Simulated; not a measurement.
Results of a calculation; reference values are marked as such.
Rb4+, configuration [Ar] 3d10 4s2 4p3.

Level of theory: scalar-relativistic Kohn-Sham, BLYP, spin-polarised, spherical densities, finite nucleus; open shells are filled with parallel spins first (spin-orbit coupling, left out, can overturn this in heavy ions); Fermi nuclear charge, rms radius 4.2036 fm (a radial shooting solver on a logarithmic mesh with Libxc functionals).

Energy parts (hartree):
| part | energy |
|---|---|
| total | -2977.13713 |
| kinetic | 3049.34258 |
| electron-nucleus | -7112.10289 |
| Hartree | 1185.29764 |
| exchange-correlation | -99.67446 |

Orbitals (lengths in bohr, moments of r in powers of bohr; r(90%) holds 90 % of the orbital's charge):
\begin{tabular}{lrrr}
orbital & occ. & eigenvalue (hartree) & r(90%) \\ \hline
1s up & 1 & -554.5731 & 0.0721 \\
1s down & 1 & -554.5602 & 0.0721 \\
2s up & 1 & -75.75954 & 0.275 \\
2s down & 1 & -75.75208 & 0.275 \\
2p up & 3 & -67.39866 & 0.253 \\
2p down & 3 & -67.38642 & 0.253 \\
3s up & 1 & -12.86206 & 0.758 \\
3s down & 1 & -12.84580 & 0.757 \\
3p up & 3 & -10.17951 & 0.789 \\
3p down & 3 & -10.16130 & 0.788 \\
3d up & 5 & -5.73852 & 0.853 \\
3d down & 5 & -5.71743 & 0.848 \\
4s up & 1 & -2.93156 & 1.97 \\
4s down & 1 & -2.80466 & 1.98 \\
4p up & 3 & -2.26991 & 2.21 \\
4p down & 0 & -2.14522 & 2.25 \\
4d up & 0 & -1.33096 & 2.93 \\
4d down & 0 & -1.23687 & 3.10 \\
5s up & 0 & -1.11851 & 4.17 \\
5p up & 0 & -0.91835 & 4.72 \\
\end{tabular}

The highest occupied level is 4p up at -61.767 eV. Summed over all electrons, <r^2> = 18.02 bohr^2, which gives a Langevin (diamagnetic) susceptibility term of -14.3 x 10^-6 cm^3/mol.

Timing: the calculation behind this took 0.23 s of wall time on one thread (processor not recorded).
